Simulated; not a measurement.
The gradient vanishes at this geometry of MgHF (point group C∞v).

```xyz
3

Mg     0.0278     0.0000    -0.0009
H      1.7056     0.0000    -0.0376
F     -1.7335     0.0000     0.0386
```
Charge 0, spin multiplicity 1.

Problem. A frequency calculation with frozen-core MP2/def2-TZVP, restricted follows. What does it show?

Solution. Minimum. Harmonic wavenumbers (cm⁻¹): 330, 330, 712, 1708. Frozen core orbitals: 2, fewer than the noble-gas cores hold.
